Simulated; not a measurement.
`CB[SiH2]N` + `N[SiH](N)O` → `N[SiH2]N[SiH](N)O` + `BC`  (cleavage of the Si–B bond)

Calculated with an electronic-structure code (gas phase, PBE0-D4/def2-TZVP geometries, no zero-point term in ΔE). CBS: MP2 limit from def2 TZ/QZ plus the TZ coupled-cluster correction, frozen cores. This one scheme is used for every species. DFT in def2-TZVPP. One conformer a species, not always the lowest.

CCSD(T)/CBS gives -105.4 kJ/mol.

Another level gave -92.2 kJ/mol. Which?
A. PBE/def2-TZVPP
B. PBE-D4/def2-TZVPP
C. CCSD/def2-TZVPP
D. PBE0-D4/def2-TZVPP

B. PBE-D4 -92.2, PBE0-D4 -97.3, PBE -86.3, CCSD/def2-TZVPP -105.2 kJ/mol.

Largest T1 diagnostic among the species: 0.011.

The D4 term adds −9.2 kJ/mol with B3LYP and −5.2 kJ/mol with PBE0; it sums over pairs of atoms, weighted by their polarisabilities, and B3LYP, whose exchange is more repulsive, gets the larger term. From PBE to PBE0 (25 % exact exchange), in def2-TZVPP and without D4, ΔE moves by −5.8 kJ/mol.

B3LYP here is the variant with VWN-RPA as its local correlation; programs differ in this.

CCSD(T)/CBS has its own doubt, a few kJ/mol and more with outer-core shells, so smaller differences from it don't rank the levels.

Wall times of runs on species here: PBE0-D4/def2-TZVP vibrational analysis (3 runs), 38 s to 3.1 min each. They ran on 2 threads of Arm Neoverse V2 (where recorded). Some shared hosts; development build.
